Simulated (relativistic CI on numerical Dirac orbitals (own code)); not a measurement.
# Inner-shell lines of Og¹¹⁵⁺

These numbers are calculated, not measured: Dirac-Coulomb-Breit CI, orbitals from a KLI potential per configuration, model QED (radiative potential, 1s self-energy scaled to tabulated hydrogen-like ionisation energies up to Z = 110 and extrapolated), unscaled Slater integrals (own radial code, finite nucleus).

CI space: 1s2 2s, 1s 2s 2p, 1s 2s 3p, 1s 2p2, 1s 2p 3p, 1s2 2p. Levels of other configurations are missing.

The table holds the strongest lines. The upper levels have an inner-shell vacancy. Auger decay, open to those above the ionisation limit, is not computed, and radiative decays to configurations outside the model are missing too. Absolute energies can be off by a few tenths of a per cent, so close lines can change order. LS names give the leading component, which can be well under half, for lower levels too. Brackets number the levels in order of energy.

| E (eV) | Upper | Lower | A (s⁻¹) | gA (s⁻¹) |
| --- | --- | --- | --- | --- |
| 177236.7 | 1s 2s 2p 4P°_3/2 [4] | 1s2 2s 2S_1/2 [1] | 8.13e+16 | 3.25e+17 |
| 177340.5 | 1s 2p2 4P_1/2 [6] | 1s2 2p 2P°_1/2 [2] | 1.26e+17 | 2.52e+17 |
| 177435.3 | 1s 2s 2p 4P°_1/2 [5] | 1s2 2s 2S_1/2 [1] | 4.89e+16 | 9.78e+16 |
| 177506.5 | 1s 2p2 2D_5/2 [8] | 1s2 2p 2P°_3/2 [3] | 8.34e+16 | 5.00e+17 |
| 177548.4 | 1s 2p2 4P_3/2 [9] | 1s2 2p 2P°_3/2 [3] | 8.36e+16 | 3.34e+17 |
| 177580.5 | 1s 2p2 2P_1/2 [11] | 1s2 2p 2P°_3/2 [3] | 8.39e+16 | 1.68e+17 |
| 177993.3 | 1s 2s 2p 2P°_1/2 [7] | 1s2 2s 2S_1/2 [1] | 3.75e+16 | 7.50e+16 |
| 193446.3 | 1s 2p2 4P_3/2 [9] | 1s2 2p 2P°_1/2 [2] | 6.12e+16 | 2.45e+17 |
| 193478.4 | 1s 2p2 2P_1/2 [11] | 1s2 2p 2P°_1/2 [2] | 1.18e+17 | 2.35e+17 |
| 193745.2 | 1s 2s 2p 2P°_3/2 [12] | 1s2 2s 2S_1/2 [1] | 8.32e+16 | 3.33e+17 |
| 193819.3 | 1s 2p2 2D_3/2 [14] | 1s2 2p 2P°_1/2 [2] | 5.65e+16 | 2.26e+17 |
| 193851.1 | 1s 2s 2p 2P°_1/2 [13] | 1s2 2s 2S_1/2 [1] | 1.13e+17 | 2.27e+17 |
| 193997.3 | 1s 2p2 4P_5/2 [16] | 1s2 2p 2P°_3/2 [3] | 2.96e+16 | 1.78e+17 |
| 194094.9 | 1s 2p2 2P_3/2 [17] | 1s2 2p 2P°_3/2 [3] | 1.77e+17 | 7.07e+17 |
| 194174.0 | 1s 2p2 2S_1/2 [18] | 1s2 2p 2P°_3/2 [3] | 8.86e+16 | 1.77e+17 |
| 194291.2 | 1s 2s 2p 2P°_3/2 [15] | 1s2 2s 2S_1/2 [1] | 3.40e+16 | 1.36e+17 |
| 214940.9 | 1s 2p 3p 2D_3/2 [19] | 1s2 2p 2P°_1/2 [2] | 1.34e+16 | 5.37e+16 |
| 215337.0 | 1s 2s 3p 4P°_3/2 [21] | 1s2 2s 2S_1/2 [1] | 1.41e+16 | 5.63e+16 |
| 215396.2 | 1s 2p 3p 4D_1/2 [23] | 1s2 2p 2P°_1/2 [2] | 1.20e+16 | 2.40e+16 |
| 215644.7 | 1s 2p 3p 2D_5/2 [33] | 1s2 2p 2P°_3/2 [3] | 1.38e+16 | 8.28e+16 |
| 215682.1 | 1s 2p 3p 4P_3/2 [34] | 1s2 2p 2P°_3/2 [3] | 1.19e+16 | 4.74e+16 |
| 215728.3 | 1s 2p 3p 2P_1/2 [35] | 1s2 2p 2P°_3/2 [3] | 1.38e+16 | 2.76e+16 |
| 215960.5 | 1s 2s 3p 2P°_1/2 [24] | 1s2 2s 2S_1/2 [1] | 1.00e+16 | 2.00e+16 |
| 219870.2 | 1s 2p 3p 2D_3/2 [26] | 1s2 2p 2P°_1/2 [2] | 2.15e+16 | 8.61e+16 |
| 219882.2 | 1s 2p 3p 2P_1/2 [27] | 1s2 2p 2P°_1/2 [2] | 3.60e+16 | 7.21e+16 |
| 220213.1 | 1s 2s 3p 2P°_3/2 [29] | 1s2 2s 2S_1/2 [1] | 2.20e+16 | 8.80e+16 |
| 220230.3 | 1s 2s 3p 2P°_1/2 [30] | 1s2 2s 2S_1/2 [1] | 3.56e+16 | 7.11e+16 |
| 220249.0 | 1s 2p 3p 2D_3/2 [31] | 1s2 2p 2P°_1/2 [2] | 1.45e+16 | 5.78e+16 |
| 220504.2 | 1s 2p 3p 2P_3/2 [38] | 1s2 2p 2P°_3/2 [3] | 1.54e+16 | 6.14e+16 |
| 220541.4 | 1s 2p 3p 2P_1/2 [39] | 1s2 2p 2P°_3/2 [3] | 3.02e+16 | 6.04e+16 |
| 220544.7 | 1s 2p 3p 2D_5/2 [40] | 1s2 2p 2P°_3/2 [3] | 2.41e+16 | 1.45e+17 |
| 220581.7 | 1s 2p 3p 2D_5/2 [41] | 1s2 2p 2P°_3/2 [3] | 1.16e+16 | 6.96e+16 |
| 220626.2 | 1s 2p 3p 2P_3/2 [42] | 1s2 2p 2P°_3/2 [3] | 2.05e+16 | 8.21e+16 |
| 220649.2 | 1s 2p 3p 2S_1/2 [43] | 1s2 2p 2P°_3/2 [3] | 5.94e+15 | 1.19e+16 |
| 220797.2 | 1s 2s 3p 2P°_3/2 [32] | 1s2 2s 2S_1/2 [1] | 1.35e+16 | 5.40e+16 |

Timing: the run behind this took 0.28 s on one thread (processor not recorded).
